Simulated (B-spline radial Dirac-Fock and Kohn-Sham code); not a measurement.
# Dipole and non-dipole photoemission parameters of Cf 6p1/2

System: the Cf atom in the configuration 1s2 2s2 2p6 3s2 3p6 3d10 4s2 4p6 4d10 4f14 5s2 5p6 5d10 5f10 6s2 6p6 7s2; threshold 38.23 eV (orbital energy of the model). Calculated with a radial atomic solver, using Dirac-Hartree-Slater photoionisation with a Latter tail; cross sections with all multipoles, angular parameters from the dipole term and its interference with E2.

For linearly polarised light dσ/dΩ = σ/(4π) [1 + β P₂(cos θ) + (δ + γ cos²θ) sin θ cos φ], with θ from the polarisation vector and φ the angle between the beam and the projection of the electron momentum on the plane normal to the polarisation.

```tsv
hν (eV)	σ (kb)	β	γ	δ
113	332	1.619	0.298	-0.006
192	69.5	0.980	0.305	0.008
200	61.8	0.917	0.292	0.010
216	49.7	0.796	0.263	0.015
223	?	?	?	?
250	33.3	0.566	0.194	0.024
270	27.2	0.448	0.155	0.030
300	20.8	0.295	0.101	0.037
486	7.35	0.015	0.047	0.053
870	3.25	0.663	0.500	0.017
963	2.89	0.800	0.571	0.010
1150	2.37	1.018	0.659	-0.001
1253.6	2.15	1.111	0.682	-0.005
1486.9	1.78	1.272	0.692	-0.012
1850	1.38	1.432	0.640	-0.017
2510	0.941	1.584	0.481	-0.019
2800	0.814	1.622	0.410	-0.019
3440	0.612	1.675	0.272	-0.018
4000	0.492	1.701	0.178	-0.017
5414.7	0.311	1.726	0.042	-0.016
5960	0.267	1.728	0.019	-0.015
6000	0.264	1.728	0.018	-0.015
6390	0.238	1.728	0.010	-0.015
7050	0.202	1.725	0.009	-0.015
7530	0.180	1.723	0.016	-0.015
7670	0.175	1.722	0.019	-0.015
9251.7	0.125	1.708	0.080	-0.014
10500	0.0992	1.695	0.153	-0.013
11400	0.0850	1.686	0.213	-0.012
12900	0.0670	1.669	0.324	-0.010
```

Question: Give the values at 223 eV.

Answer: σ = 45.5 kb, β = 0.746, γ = 0.249, δ = 0.017.
